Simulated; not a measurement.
Results of a calculation; reference values are marked as such.
Cm2+, configuration [Rn] 5f7.5 7p0.5 (fractional occupations, a model configuration). Level of theory: Dirac Kohn-Sham, PBE, spin-unpolarised, spherical densities, finite nucleus; open shells fill j = l - 1/2 first; Fermi nuclear charge, rms radius 5.8153 fm (a radial shooting solver on a logarithmic mesh with Libxc functionals). Some entries of the table are withheld. Estimate them.

orbital  occ.  eigenvalue (eV)  <r> (bohr)
1s1/2       2        -128373.9     0.01281
2s1/2       2        -24384.32     0.05290
2p1/2       2              (1)     0.04254
2p3/2       4              (2)     0.05333
3s1/2       2        -6250.780      0.1380
3p1/2       2        -5876.564      0.1292
3p3/2       4        -4772.470      0.1486
3d3/2       4        -4177.265         (3)
3d5/2       6        -3958.777         (4)
4s1/2       2        -1643.258      0.2987
4p1/2       2        -1470.977      0.2961
4p3/2       4        -1176.968      0.3337
4d3/2       4        -902.4430      0.3287
4d5/2       6        -849.1598      0.3397
4f5/2       6        -487.7050      0.3250
4f7/2       8        -473.3203      0.3303
5s1/2       2        -383.3588      0.6144
5p1/2       2        -314.0687      0.6355
5p3/2       4        -240.9828      0.7154
5d3/2       4        -139.1105      0.7910
5d5/2       6        -128.2196      0.8189
6s1/2       2         -68.7862       1.355
6p1/2       2         -48.4283       1.508
6p3/2       4         -36.7427       1.754
5f5/2       6         -20.2503         (5)
5f7/2     1.5         -18.8959         (6)
7p1/2     0.5         -11.9660       3.969
7p3/2       0         -10.4507       4.474

Answer. 
(1) 2p1/2 eigenvalue (eV): -23578.74
(2) 2p3/2 eigenvalue (eV): -18839.68
(3) 3d3/2 <r> (bohr): 0.1278
(4) 3d5/2 <r> (bohr): 0.1334
(5) 5f5/2 <r> (bohr): 1.227
(6) 5f7/2 <r> (bohr): 1.266

Time and hardware: the calculation behind this took 0.2 s of wall time on one thread (processor not recorded).
